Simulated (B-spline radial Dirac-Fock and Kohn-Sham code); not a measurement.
Model: Dirac-Fock ΔSCF + Breit + QED. Program: an atomic code on a B-spline grid. Correlation and solid-state effects are left out.

Q: An atom or ion in its tabulated ground configuration has these computed binding energies (the last is its least bound level). Which is it?

```
level  binding energy (eV)
    K             115639.3
   L2              20996.1
   M4               3777.8
   N4                833.0
   O3                253.8
   O5                144.3
 O6,7                44.62
```

A: U⁴⁺: Z = 92 with 88 electrons, [Rn] 5f2. The hydrogen-like estimate √(E/Ry) = 92.2 for the K level lies 0.2 above Z (screening lowers it, relativity raises it); the outermost level, at 44.62 eV, fixes the charge.

Q: Identify the element and charge state from the binding energies below (tabulated ground configuration; the least bound level is included).

| level | binding energy (eV) |
| --- | --- |
| K | 10812.9 |
| L1 | 1754.4 |
| L2 | 1593.2 |
| L3 | 1565.9 |
| M1 | 533.4 |
| M2 | 475.1 |
| M3 | 470.0 |

A: Ga¹³⁺: Z = 31 with 18 electrons, [Ne] 3s2 3p6. The hydrogen-like estimate √(E/Ry) = 28.2 for the K level lies 2.8 below Z; the outermost level, at 470.0 eV, fixes the charge.

Q: Identify the element and charge state from the binding energies below (tabulated ground configuration; the least bound level is included).

| level | binding energy (eV) |
| --- | --- |
| K | 93168.4 |
| L1 | 20869.9 |
| L2 | 20249.1 |
| L3 | 18045.7 |
| M1 | 8190.5 |
| M2 | 7937.1 |
| M3 | 7362.3 |

A: Pb⁶⁴⁺: Z = 82 with 18 electrons, [Ne] 3s2 3p6. The hydrogen-like estimate √(E/Ry) = 82.8 for the K level lies 0.8 above Z (screening lowers it, relativity raises it); the outermost level, at 7362.3 eV, fixes the charge.

Q: Identify the element and charge state from the binding energies below (tabulated ground configuration; the least bound level is included).

```
level  binding energy (eV)
   1s              43526.3
   2s               9451.0
2p1/2               9096.4
2p3/2               8639.6
   3s               3776.3
   3p               3594.7
```

A: Ce⁴⁵⁺: Z = 58 with 13 electrons, [Ne] 3s2 3p1. The hydrogen-like estimate √(E/Ry) = 56.6 for the K level lies 1.4 below Z (screening lowers it, relativity raises it); the outermost level, at 3594.7 eV, fixes the charge.
